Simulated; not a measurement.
Results of a calculation; reference values are marked as such.
All-electron atom: Ra V in [Hg] 6p4. Level of theory: Dirac Kohn-Sham, LDA (Slater exchange, Perdew-Wang correlation), spin-unpolarised, spherical densities, point nucleus; open shells are shared between the two j in proportion to 2j + 1 (a radial shooting solver on a logarithmic mesh with Libxc functionals).

Spin-orbit splittings of the eigenvalues, e(l+1/2) - e(l-1/2), with zeta = 2 splitting/(2l+1) and mean radii in bohr:

2p: occ. 6; splitting (eV) 3074; zeta (eV) 2049; <r> j=l-1/2 0.04922; <r> j=l+1/2 0.05891
3p: occ. 6; splitting (eV) 699.5; zeta (eV) 466.4; <r> j=l-1/2 0.1481; <r> j=l+1/2 0.1656
3d: occ. 10; splitting (eV) 145.1; zeta (eV) 58.04; <r> j=l-1/2 0.1432; <r> j=l+1/2 0.1484
4p: occ. 6; splitting (eV) 178.4; zeta (eV) 118.9; <r> j=l-1/2 0.3430; <r> j=l+1/2 0.3789
4d: occ. 10; splitting (eV) 33.12; zeta (eV) 13.25; <r> j=l-1/2 0.3780; <r> j=l+1/2 0.3890
4f: occ. 14; splitting (eV) 8.239; zeta (eV) 2.354; <r> j=l-1/2 0.3850; <r> j=l+1/2 0.3906
5p: occ. 6; splitting (eV) 39.50; zeta (eV) 26.33; <r> j=l-1/2 0.7668; <r> j=l+1/2 0.8483
5d: occ. 10; splitting (eV) 5.636; zeta (eV) 2.254; <r> j=l-1/2 0.9745; <r> j=l+1/2 1.005
6p: occ. 4; splitting (eV) 6.820; zeta (eV) 4.547; <r> j=l-1/2 1.801; <r> j=l+1/2 1.990

Timing: the run behind this took 0.16 s on one thread (processor not recorded).
